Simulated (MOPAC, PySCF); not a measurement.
CH8N2Si, SMILES `N(CN)[SiH3]`, neutral singlet in the gas phase. 

Cartesian coordinates (Å):
SMILES: NCN[SiH3]
```xyz
12

N     -2.1221     0.1560    -0.1783
C     -0.8318    -0.4315    -0.4812
N      0.2207    -0.1929     0.5031
Si     1.8202     0.3173     0.1242
H     -2.0162     1.1412     0.0372
H     -2.5445    -0.2872     0.6292
H     -0.9918    -1.5025    -0.6398
H     -0.4875    -0.0178    -1.4321
H      0.0613    -0.6575     1.3851
H      2.4767     0.7156     1.3911
H      1.7332     1.4664    -0.8090
H      2.6818    -0.7071    -0.5295
```
Charge 0, spin multiplicity 1.

All levels are single points at this geometry (B3LYP-D3(BJ)/def2-TZVP); Pople sets use spherical d functions. Orbital energies aren't observables, and empty levels follow the basis.

```json
[
 {"level": "B3LYP-D3(BJ)/def2-TZVP in PySCF", "HOMO (eV)": "-6.54", "LUMO (eV)": "0.17", "gap (eV)": "6.71", "dipole (D)": "1.48", "vertical IE, Delta-SCF (eV)": "8.79"},
 {"level": "PBE-D3(BJ)/def2-TZVP in PySCF", "HOMO (eV)": "-5.37", "LUMO (eV)": "-0.38", "gap (eV)": "4.99", "dipole (D)": "1.50", "vertical IE, Delta-SCF (eV)": "8.46"},
 {"level": "B3LYP/6-31G* in PySCF", "HOMO (eV)": "-6.18", "LUMO (eV)": "0.85", "gap (eV)": "7.03", "dipole (D)": "1.56", "vertical IE, Delta-SCF (eV)": "8.56"},
 {"level": "SVWN5/6-31G* in PySCF", "HOMO (eV)": "-5.06", "LUMO (eV)": "-0.01", "gap (eV)": "5.05", "dipole (D)": "1.64", "vertical IE, Delta-SCF (eV)": "8.35"},
 {"level": "HF/6-31G* in PySCF", "HOMO (eV)": "-10.07", "LUMO (eV)": "4.16", "gap (eV)": "14.23", "dipole (D)": "1.58", "vertical IE, Delta-SCF (eV)": "7.97"},
 {"level": "PM6 in MOPAC", "HOMO (eV)": "-9.74", "LUMO (eV)": "0.07", "gap (eV)": "9.82", "dipole (D)": "1.63", "vertical IE, Delta-SCF (eV)": "–"}
]
```
